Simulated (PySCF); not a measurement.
# FmH₂, quintet: data card

Level of theory: UPBE0 in PySCF with Fm Stuttgart RSC 1997 with ECP60, H def2-TZVP; scalar-relativistic core potentials, no spin–orbit coupling; density-fitted integrals.

The structure is a minimum.

- Point group: C2v
- Bond lengths: Fm–H 1.940 Å (×2)
- Bond angles: H–Fm–H 118.2°
- Entropy at 298.15 K and 1 bar (electronic part: spin only): 256.9 J/(mol K)
- Principal quadrupole moments (Buckingham, traceless) about the centre of mass: -5.78, 0.52, 5.26 D Å
- Lowest empty level (β): -3.45 eV
- Zero-point energy: 19.4 kJ/mol
- Heat capacity Cp at 298.15 K: 40.2 J/(mol K)
- Dipole moment: 1.79 D
- Principal polarisabilities: 81.2, 101.4, 123.0 bohr³
- Enthalpy at 298.15 K above 0 K: 10.77 kJ/mol
- Highest occupied level (α): -4.33 eV
- Rotational symmetry number: 2
- Rotational constants: 8.494, 3.017, 2.226 cm⁻¹
- Spin squared ⟨S²⟩: 6.002

Harmonic modes (masses in u: Fm 257.095, H 1.008):
```json
{"symmetry": "a1", "ω (cm⁻¹)": "399", "IR (km/mol)": "91.5", "μ (u)": "1.01", "type": "bend"}
{"symmetry": "b2", "ω (cm⁻¹)": "1392", "IR (km/mol)": "613", "μ (u)": "1.01", "type": "stretch"}
{"symmetry": "a1", "ω (cm⁻¹)": "1450", "IR (km/mol)": "62.6", "μ (u)": "1.01", "type": "stretch"}
```

In C2v the vibrations span 2a1 + b2. Here b1 is antisymmetric to the molecular plane and b2 lies in it.

Charges (e):
```json
{"atom": "Fm1", "Mulliken": "0.32", "Löwdin": "0.22", "polar tensor": "0.67", "spin (Mulliken)": "3.78", "Mayer order to Fm1": "–"}
{"atom": "H2,3", "Mulliken": "-0.16", "Löwdin": "-0.11", "polar tensor": "-0.34", "spin (Mulliken)": "0.11", "Mayer order to Fm1": "0.96"}
```

Mulliken populations on Fm1 (electrons outside its core potential): s 5.10, p 12.35, d 10.96, f 11.27.

Outer orbital energies (eV). α occupied: -12.06, -11.46, -11.38, -11.36, -11.27, -8.30, -7.16, -4.33; empty: -1.22, -1.16, -0.71, -0.62. β occupied: -23.69, -23.55, -10.21, -10.08, -10.03, -9.93, -7.97, -6.91; empty: -3.45, -3.14, -3.13, -1.61.

Formally Fm is in oxidation state +2, with 12 electrons left for the f, d and s shells; the Mulliken f population is 11.27 and the spin on Fm 3.78.

Only a few start shapes were tried, so a lower isomer may exist. With open d or f shells other occupations or spin states may lie lower. The pruned grid is coarse for the open f shell: energies are uncertain by about 2 kJ/mol and soft modes are noisy. At this level a triplet minimum of C2v symmetry lies 138 kJ/mol below this structure. Spin–orbit coupling, left out here, can matter for elements this heavy.

The final relaxation and frequency run took about 3 core-minutes on a shared host.
